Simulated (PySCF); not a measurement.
## Two-component Hartree-Fock for Po⁴²⁺ (polonium, charge +42)

Start: [Kr] 4d6; 4d3/2 filled at m_j = -3/2, -1/2, +1/2, +3/2; 4d5/2 filled at m_j = +3/2, +5/2. Calculated with PySCF 2.14 in an uncontracted even-tempered set (16 s from 5.3 bohr⁻², ratio 2.8; 14 p from 6.9 bohr⁻², ratio 2.8; 9 d from 6.9 bohr⁻², ratio 2.8; 3 f from 28 bohr⁻², ratio 3): generalised Hartree-Fock with the X2C-1e Hamiltonian and a Gaussian nucleus; one run each with spin-orbit coupling (SO) switched off, then screened by Boettger's factors.

```json
{"spinor shell": "1s1/2", "electrons": "2", "ε, spin-free (eV)": "-95561.3", "ε, screened SO (eV)": "-95514.5", "weight of nominal j (screened SO)": "1.000", "rms radius, screened SO (bohr)": "0.0175"}
{"spinor shell": "2s1/2", "electrons": "2", "ε, spin-free (eV)": "-18985.4", "ε, screened SO (eV)": "-18969.4", "weight of nominal j (screened SO)": "1.000", "rms radius, screened SO (bohr)": "0.0707"}
{"spinor shell": "2p1/2", "electrons": "2", "ε, spin-free (eV)": "-16502.0", "ε, screened SO (eV)": "-18287.4", "weight of nominal j (screened SO)": "1.000", "rms radius, screened SO (bohr)": "0.0596"}
{"spinor shell": "2p3/2", "electrons": "4", "ε, spin-free (eV)": "-16502.0", "ε, screened SO (eV)": "-15822.0", "weight of nominal j (screened SO)": "1.000", "rms radius, screened SO (bohr)": "0.0682"}
{"spinor shell": "3s1/2", "electrons": "2", "ε, spin-free (eV)": "-6097.4", "ε, screened SO (eV)": "-6091.4", "weight of nominal j (screened SO)": "1.000", "rms radius, screened SO (bohr)": "0.179"}
{"spinor shell": "3p1/2", "electrons": "2", "ε, spin-free (eV)": "-5374.9", "ε, screened SO (eV)": "-5786.7", "weight of nominal j (screened SO)": "1.000", "rms radius, screened SO (bohr)": "0.170"}
{"spinor shell": "3p3/2", "electrons": "4", "ε, spin-free (eV)": "-5374.9", "ε, screened SO (eV)": "-5212.4", "weight of nominal j (screened SO)": "1.000", "rms radius, screened SO (bohr)": "0.187"}
{"spinor shell": "3d3/2", "electrons": "4", "ε, spin-free (eV)": "-4657.7", "ε, screened SO (eV)": "-4730.1", "weight of nominal j (screened SO)": "1.000", "rms radius, screened SO (bohr)": "0.163"}
{"spinor shell": "3d5/2", "electrons": "6", "ε, spin-free (eV)": "-4657.7", "ε, screened SO (eV)": "-4603.8", "weight of nominal j (screened SO)": "1.000", "rms radius, screened SO (bohr)": "0.167"}
{"spinor shell": "4s1/2", "electrons": "2", "ε, spin-free (eV)": "-2675.4", "ε, screened SO (eV)": "-2673.0", "weight of nominal j (screened SO)": "1.000", "rms radius, screened SO (bohr)": "0.371"}
{"spinor shell": "4p1/2", "electrons": "2", "ε, spin-free (eV)": "-2406.1", "ε, screened SO (eV)": "-2543.6", "weight of nominal j (screened SO)": "0.999", "rms radius, screened SO (bohr)": "0.370"}
{"spinor shell": "4p3/2", "electrons": "4", "ε, spin-free (eV)": "-2406.1", "ε, screened SO (eV)": "-2350.3", "weight of nominal j (screened SO)": "1.000", "rms radius, screened SO (bohr)": "0.402"}
{"spinor shell": "4d3/2", "electrons": "4", "ε, spin-free (eV)": "-2136.2", "ε, screened SO (eV)": "-2153.7", "weight of nominal j (screened SO)": "0.992", "rms radius, screened SO (bohr)": "0.384"}
{"spinor shell": "4d5/2", "electrons": "2", "ε, spin-free (eV)": "-2136.2", "ε, screened SO (eV)": "-2117.1", "weight of nominal j (screened SO)": "0.992", "rms radius, screened SO (bohr)": "0.391"}
```

```csv
quantity,spin-free,screened SO
E (hartree),-21048.01072,-21094.72182
M_J,4,4
⟨J²⟩,20.000,20.006
⟨L²⟩,6.000,13.043
⟨S²⟩,6.000,2.965
```

Each row is a mean over spinors that exchange with the open shell spreads.

Breit and QED terms are absent; they matter most for the inner s and p1/2 levels.

Densities and radii are taken from the X2C orbitals without a picture-change correction, which distorts them close to the nucleus.

Without spin-orbit coupling the j labels of p, d and f shells carry no meaning; the spin-free column gives the mean over the occupied spinors of each nl shell.

Time and hardware: of two timed runs behind this, the shorter needed 7.7 s of wall time and the longer 22 s, on one thread of Arm Neoverse V1. The hosts were shared with other jobs, which can slow a run. Work shared with other runs, such as the integrals, isn't counted.
